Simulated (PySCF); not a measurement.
Molecule: `P[Si@@H](CB)Cl`, CH7BClPSi.

Bonds (- single, = double, # triple, : aromatic): B1-C2, C2-Si3, Si3-P4, Si3-Cl5. B1 carries H6, H7; C2 carries H8, H9; Si3 carries H10; P4 carries H11, H12. Stereochemistry as in BC[Si@H](P)Cl. H8 is pro-R; H9 is pro-S.

Frames of a GFN2-xTB Langevin trajectory at 600 K; GIAO PBE0/pcSseg-1 shieldings in PySCF, gas phase, non-relativistic; equivalent atoms averaged within each frame.

Referencing at the same level of theory: $^{11}$B (100.07 ppm) vs BF3·OEt2; TMS for $^{13}$C (186.93 ppm) and $^{29}$Si (349.16 ppm) and $^{1}$H (31.72 ppm); $^{31}$P (318.38 ppm) vs H3PO4; $^{35}$Cl (949.78 ppm) vs HCl. The references are static minima.

Task: How do the shifts (ppm) fluctuate along the trajectory?

Result: 
```csv
time (fs),B1,C2,Si3,P4,Cl5,H6/H7,H10,H11/H12,H9,H8
250,86.1,26.4,-7.5,-192.9,51,8.08,6.13,2.93,1.43,0.89
425,88.3,58.7,-0.6,-162.8,75,8.98,5.23,3.99,3.36,3.86
625,82.3,27.3,10.0,-214.0,80,7.99,7.33,3.63,1.25,1.23
800,91.8,29.5,4.1,-285.6,25,8.69,6.52,0.70,3.85,2.78
1000,91.3,33.1,34.8,-214.4,53,8.19,5.78,2.90,2.28,2.77
mean of frames,88.0,35.0,8.2,-213.9,57,8.39,6.20,2.83,2.43,2.31
standard deviation,3.9,13.5,16.2,45.2,22,0.43,0.79,1.28,1.15,1.23
```

5 frames give an uncertainty of the mean of about the standard deviation over 2.2 at best, since frames this close in time may not be independent; classical motion lacks zero-point vibration, and the reference would need the same averaging.

Run times: 5 timed runs behind this (PBE0/pcSseg-1 NMR shielding; inputs of 12 atoms) needed 10 to 16 s of wall time each (median 10 s), on one thread of Arm Neoverse V1. The hosts were shared with other jobs, which can slow a run.
